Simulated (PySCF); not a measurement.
Spinor energies of Po(47+) (polonium, charge +47)

Start: [Kr] 4d1; 4d5/2 filled at m_j = +5/2. Calculated with PySCF 2.14 in an even-tempered Gaussian basis (16 s from 6.6 bohr⁻², ratio 2.8; 14 p from 8.5 bohr⁻², ratio 2.8; 9 d from 8.5 bohr⁻², ratio 2.8; 3 f from 30 bohr⁻², ratio 3): generalised Hartree-Fock with the X2C-1e Hamiltonian and a Gaussian nucleus; one run each with spin-orbit coupling (SO) screened by Boettger's factors, then bare. This is a chosen level, not necessarily the ground level.

```tsv
spinor shell	electrons	ε, screened SO (eV)	ε, bare SO (eV)	weight of nominal j (bare SO)	rms radius, bare SO (bohr)
1s1/2	2	-95986.7	-95984.2	1.000	0.0175
2s1/2	2	-19432.1	-19431.3	1.000	0.0706
2p1/2	2	-18749.7	-18804.8	1.000	0.0594
2p3/2	4	-16286.7	-16271.0	1.000	0.0681
3s1/2	2	-6505.9	-6505.6	1.000	0.178
3p1/2	2	-6204.6	-6217.2	1.000	0.169
3p3/2	4	-5624.0	-5620.3	1.000	0.186
3d3/2	4	-5147.2	-5157.6	1.000	0.161
3d5/2	6	-5026.1	-5019.6	1.000	0.166
4s1/2	2	-2987.1	-2987.0	1.000	0.374
4p1/2	2	-2852.8	-2856.8	1.000	0.367
4p3/2	4	-2669.5	-2668.3	1.000	0.393
4d5/2	1	-2443.0	-2440.9	1.000	0.382
```

```
   quantity   screened SO       bare SO
E (hartree)  -20675.32508  -20677.86210
        M_J           5/2           5/2
       ⟨J²⟩         8.751         8.751
       ⟨L²⟩         6.143         6.152
       ⟨S²⟩         0.893         0.902
```

Each row is a mean over spinors that exchange with the open shell spreads.

Breit and QED terms are absent; they matter most for the inner s and p1/2 levels.

Densities and radii are taken from the X2C orbitals without a picture-change correction, which distorts them close to the nucleus.
